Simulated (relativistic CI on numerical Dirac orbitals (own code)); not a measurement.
Method of calculation: Dirac-Coulomb-Breit CI, orbitals from a KLI potential per configuration, model QED (radiative potential, 1s self-energy scaled to tabulated hydrogen-like ionisation energies), unscaled Slater integrals (own radial code, finite nucleus).

The strongest absorption lines from the ground level of an ion, among the configurations computed and to levels below about 335 eV (vacuum wavelength in Å, gf): 38.867 (0.077), 39.381 (0.075), 45.053 (0.7), 45.774 (0.65), 45.969 (0.64), 46.745 (0.048), 47.785 (0.079), 49.133 (0.058).

(1) Which ion is it?
A. Fr XLVI
B. Pa L
C. Fr XLIV
D. Bi XLII

Results:

(1) A. Fr XLVI has 42 electrons and the ground level 4s2.4p6.4d6 3F_4; the strongest line goes to 4s2.4p6.4d5.4f 3G°_5. The pattern of lines fixes the number of electrons, and along that sequence the line energies rise steadily with the charge (about as its square where n changes within one kind of shell, about linearly where n is kept but much faster in heavy ions where fine structure, which grows about as Z⁴, sets the gap, and irregularly where shells cross), which fixes Z. Configurations outside the model, such as inner-shell arrays, can give stronger lines. At this charge energies of transitions that change n are usually good to better than 1 %, and those within a shell (Δn = 0) to a few per cent.

LS names give the leading component of a level, which can be under half, so a name can repeat, a term be missing and a line seem to break the LS rules.

Time and hardware: the run behind this took 2.3 s on one thread (processor not recorded).
